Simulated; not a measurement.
A set of 12 reactions (substitution), with CCSD(T)/CBS values in kJ/mol:

```
                                                          reaction     ΔE
                          `B/C(O)=C/C` + HCl → `C/C=C(\O)Cl` + BH₃   98.0
                                     `CCN` + `NCS` → `CCNCS` + NH₃  -20.5
          `O[SiH](O)C[SiH2]Cl` + HCl → `O[SiH](O)CCl` + `[SiH3]Cl`   98.5
  `BC(=C)[O][GeH3]` + `O[SiH2]F` → `BC(=C)O[SiH2]F` + `[OH][GeH3]`   13.6
                      `C[SiH](F)CN` + `CCS` → `CCSCN` + `C[SiH2]F`   26.5
                           `CCB1CC1` + `C#CS` → `C#CSC` + `CB1CC1`  -14.8
          `COB(O)F` + `Cl[SiH2][SeH]` → `C[Se][SiH2]Cl` + `OB(O)F`  -58.0
`F[CH2][SnH2][Br]` + `[NH2][SnH3]` → `FC[NH][SnH3]` + `[Br][SnH3]`   -5.3
              `F[SiH2]C[SiH](F)F` + H₂S → `F[SiH2]CS` + `F[SiH2]F`   78.0
                 `N#CC(F)(F)F` + `C=CCO` → `C=CCOC(F)(F)F` + `C#N`  -50.4
  `C[CH2][AlH][CH2]C` + `[SH][K]` → `C[S][K]` + `C[CH2][AlH][CH3]`   22.5
  `SCc1ccccc1` + `[CH3][AlH][OH]` → `[CH3][AlH][O]CS` + `c1ccccc1`   41.7
```

Computed with an electronic-structure code on PBE0-D4/def2-TZVP structures; ΔE is electronic, products minus reactants. CCSD(T)/CBS is the MP2 limit (def2-TZVPP, def2-QZVPP) plus CCSD(T) − MP2 in def2-TZVPP, frozen cores. This one scheme is used for every species. Double bonds are as drawn, so ΔE can hold a change between cis and trans. DFT in def2-TZVPP. B3LYP here is the variant with VWN-RPA as its local correlation; programs differ in this. def2 core potentials past Kr. For Br, Ge, K, Se, Sn outer-core shells are correlated without core-valence functions, which leaves a few kJ/mol of doubt a bond. Scalar relativity is left out up to krypton. One conformer a species, not always the lowest. Close contacts that the SMILES don't draw, and that count in the energies: S···Al 2.56 Å in `[CH3][AlH][O]CS`.

Question: Give the mean, mean absolute and largest difference (level minus CCSD(T)/CBS, kJ/mol) for: PBE-D4, ωB97M-V, B2PLYP, r2SCAN, PBE0, B3LYP, MP2/def2-TZVPP, SCS-MP2/def2-TZVPP, CCSD/def2-TZVPP, CCSD(T)/def2-TZVPP, MP2/def2-QZVPP, HF/CBS(def2), MP2/CBS(def2), CCSD/CBS(def2). (Best estimate.)

Answer: Computed: 
| level | mean | mean absolute | largest |
| --- | --- | --- | --- |
| PBE-D4 | -1.2 | 4.4 | -14.7 |
| ωB97M-V | -0.9 | 2.9 | -7.3 |
| B2PLYP | -0.9 | 3.2 | -7.6 |
| r2SCAN | -1.7 | 4.0 | -15.8 |
| PBE0 | -1.1 | 4.5 | -12.8 |
| B3LYP | -1.0 | 6.0 | -14.8 |
| MP2/def2-TZVPP | 0.0 | 3.3 | 8.5 |
| SCS-MP2/def2-TZVPP | -0.9 | 2.5 | -6.1 |
| CCSD/def2-TZVPP | 0.6 | 2.2 | -6.4 |
| CCSD(T)/def2-TZVPP | 0.2 | 1.5 | -5.7 |
| MP2/def2-QZVPP | -0.1 | 3.4 | 9.5 |
| HF/CBS(def2) | -2.9 | 8.1 | -20.3 |
| MP2/CBS(def2) | -0.2 | 3.9 | 10.2 |
| CCSD/CBS(def2) | 0.5 | 1.4 | 2.5 |

The largest T1 diagnostic in the set is 0.014, for `C#N` (customary mark 0.02).

CCSD(T)/CBS is a level of theory with its own doubt, and the functionals carry their triple-zeta basis error, so these figures describe this set and don't rank the functionals.

Wall times of runs on species here (2 to 16 atoms): PBE-D4/def2-TZVPP single point (47 runs), 0.2 to 6.5 s each on 2 to 4 threads, plus one NVIDIA H100 GPU for 3 of the runs; B97M-V/def2-TZVPP single point (35 runs), 0.55 to 16 s each on 2 to 4 threads, plus one NVIDIA H100 GPU for one of the runs; wB97M-V/def2-TZVPP single point (47 runs), 0.7 to 23 s each on 2 to 4 threads, plus one NVIDIA H100 GPU for 3 of the runs; MP2/def2-QZVPP single point (37 runs), 3.6 to 45 s each on 2 to 4 threads, plus one NVIDIA H100 GPU for 3 of the runs; PBE0-D4/def2-TZVP relaxation (47 runs), 0.6 s to 3.6 min each on 2 to 4 threads, plus one NVIDIA H100 GPU for 3 of the runs; PBE0-D4/def2-TZVP vibrational analysis (34 runs), 1.5 s to 5 min each on 2 to 4 threads, plus one NVIDIA H100 GPU for one of the runs. They ran on various AMD EPYC, Arm Neoverse and Intel Xeon processors (where recorded). Some hosts and some GPUs were shared with other jobs. The program was a development build.
